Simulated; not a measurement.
Ionisation ladder of neptunium, from Np I to Np VI. Each ion is in the ground configuration listed by NIST, and IE = E(next ion) - E(this ion). Calculated with a radial shooting solver on a logarithmic mesh with Libxc functionals: scalar-relativistic Kohn-Sham, r2SCAN, spin-polarised, spherical densities, finite nucleus; open shells are filled with parallel spins first (spin-orbit coupling, left out, can overturn this in heavy ions); meta-GGA in the generalised Kohn-Sham scheme; Fermi nuclear charge, rms radius 5.7436 fm.

| species | configuration | E (hartree) | IE, Delta-SCF (eV) | -e(HOMO) (eV) | HOMO | IE, NIST (eV) | kind | error (eV) |
|---|---|---|---|---|---|---|---|---|
| Np I | [Rn] 5f4 6d1 7s2 | -28751.7938 | 5.736 | 2.717 | 6d up | 6.266 | exp. | -0.529 |
| Np II | [Rn] 5f4 6d1 7s1 | -28751.5830 | 9.688 | 8.487 | 6d up | 11.5 | semi-emp. | -1.812 |
| Np III | [Rn] 5f5 | -28751.2270 | 21.415 | 15.128 | 5f up | 19.7 | semi-emp. | +1.715 |
| Np IV | [Rn] 5f4 | -28750.4400 | 34.965 | 27.902 | 5f up | 33.8 | semi-emp. | +1.165 |
| Np V | [Rn] 5f3 | -28749.1550 | 49.821 | 42.150 | 5f up | 48 | theory | +1.821 |
| Np VI | [Rn] 5f2 | -28747.3242 | 65.755 | 57.572 | 5f up | 65 | theory | +0.755 |

Reference values: NIST Atomic Spectra Database (exp. = measured, semi-emp. = semi-empirical, theory = theoretical value adopted there). The ionisation energy per charge of the ion left behind rises most, in proportion, at Np III ([Rn] 5f5), from 4.844 to 7.138 eV. Against the entries that are not theoretical the mean signed error is -3.0 % and the largest -15.8 %. Open shells are spherical and high-spin; term and fine-structure splittings are not resolved. Spin-orbit splitting is averaged out at the scalar-relativistic level.

Time and hardware: 7 timed runs behind this needed 0.37 to 5.5 s of wall time each (median 0.38 s), on one thread (processor not recorded).
